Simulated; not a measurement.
The numbers below are computed, except where a source is named.
Cm+, 95 electrons, occupied as [Rn] 5f5 6d2 7s1 7p1 (not the ground configuration).

Code: a radial shooting solver on a logarithmic mesh with Libxc functionals. Model: Dirac Kohn-Sham, PBE, spin-unpolarised, spherical densities, point nucleus; open shells fill j = l - 1/2 first.

Energy parts (eV):
| part | energy |
|---|---|
| total | -853501.87 |
| kinetic | 1074991.22 |
| electron-nucleus | -2228571.00 |
| Hartree | 314164.83 |
| exchange-correlation | -14086.91 |

Orbitals (lengths in bohr, moments of r in powers of bohr; <r^-3> diverges for s and p1/2; r(max) is where P^2 peaks):
| orbital | occ. | eigenvalue (eV) | <r^2> | r(max) | <1/r> | <r^-3> | small-component weight |
|---|---|---|---|---|---|---|---|
| 1s1/2 | 2 | -128660.9 | 0.0002309 | 0.007484 | 133.4 | - | 1.41e-01 |
| 2s1/2 | 2 | -24440.84 | 0.003379 | 0.04538 | 34.02 | - | 3.36e-02 |
| 2p1/2 | 2 | -23589.36 | 0.002308 | 0.03200 | 33.86 | - | 3.37e-02 |
| 2p3/2 | 4 | -18844.91 | 0.003469 | 0.04148 | 23.94 | 41290 | 2.79e-02 |
| 3s1/2 | 2 | -6270.504 | 0.02191 | 0.1284 | 12.30 | - | 1.16e-02 |
| 3p1/2 | 2 | -5885.452 | 0.01961 | 0.1186 | 12.17 | - | 1.15e-02 |
| 3p3/2 | 4 | -4779.893 | 0.02568 | 0.1373 | 9.546 | 10430 | 9.84e-03 |
| 3d3/2 | 4 | -4184.635 | 0.01916 | 0.1053 | 9.450 | 1865 | 9.74e-03 |
| 3d5/2 | 6 | -3966.224 | 0.02076 | 0.1102 | 8.945 | 1398 | 9.33e-03 |
| 4s1/2 | 2 | -1654.255 | 0.1007 | 0.2853 | 5.272 | - | 4.28e-03 |
| 4p1/2 | 2 | -1478.992 | 0.09995 | 0.2809 | 5.152 | - | 4.17e-03 |
| 4p3/2 | 4 | -1184.507 | 0.1265 | 0.3167 | 4.251 | 2820 | 3.52e-03 |
| 4d3/2 | 4 | -910.0141 | 0.1245 | 0.3038 | 4.075 | 477.4 | 3.30e-03 |
| 4d5/2 | 6 | -856.7324 | 0.1327 | 0.3138 | 3.898 | 347.8 | 3.15e-03 |
| 4f5/2 | 6 | -495.4229 | 0.1232 | 0.2642 | 3.647 | 88.21 | 2.81e-03 |
| 4f7/2 | 8 | -481.0337 | 0.1271 | 0.2686 | 3.581 | 82.08 | 2.75e-03 |
| 5s1/2 | 2 | -391.6195 | 0.4202 | 0.5859 | 2.370 | - | 1.44e-03 |
| 5p1/2 | 2 | -321.4345 | 0.4519 | 0.6004 | 2.256 | - | 1.34e-03 |
| 5p3/2 | 4 | -247.8705 | 0.5706 | 0.6726 | 1.919 | 702.4 | 1.10e-03 |
| 5d3/2 | 4 | -145.5108 | 0.6995 | 0.7178 | 1.704 | 101.1 | 9.03e-04 |
| 5d5/2 | 6 | -134.4374 | 0.7478 | 0.7406 | 1.636 | 72.57 | 8.52e-04 |
| 5f5/2 | 5 | -23.8138 | 1.516 | 0.8940 | 1.167 | 10.11 | 4.64e-04 |
| 5f7/2 | 0 | -22.2397 | 1.591 | 0.9102 | 1.140 | 9.210 | 4.46e-04 |
| 6s1/2 | 2 | -70.9362 | 1.940 | 1.220 | 1.022 | - | 3.73e-04 |
| 6p1/2 | 2 | -49.3807 | 2.370 | 1.318 | 0.9157 | - | 3.06e-04 |
| 6p3/2 | 4 | -36.2250 | 3.155 | 1.503 | 0.7734 | 120.2 | 2.31e-04 |
| 6d3/2 | 2 | -12.2106 | 6.517 | 1.945 | 0.5393 | 9.616 | 1.13e-04 |
| 6d5/2 | 0 | -11.1890 | 7.206 | 2.035 | 0.5113 | 6.579 | 1.02e-04 |
| 7s1/2 | 1 | -12.1589 | 11.90 | 2.909 | 0.3877 | - | 6.12e-05 |
| 7p1/2 | 1 | -7.8996 | 17.42 | 3.457 | 0.3178 | - | 4.09e-05 |
| 7p3/2 | 0 | -6.4352 | 22.94 | 3.985 | 0.2746 | 13.61 | 3.15e-05 |

The highest occupied level is 7p1/2 at -7.900 eV. The configuration is held as typed, so some empty levels lie below it. Summed over all electrons, <r^2> = 86.85 bohr^2, which gives a Langevin (diamagnetic) susceptibility term of -68.8 x 10^-6 cm^3/mol. The density falls to 0.001 e/bohr^3 at r = 4.97 bohr.

Time and hardware: the calculation behind this took 0.33 s of wall time on one thread (processor not recorded).
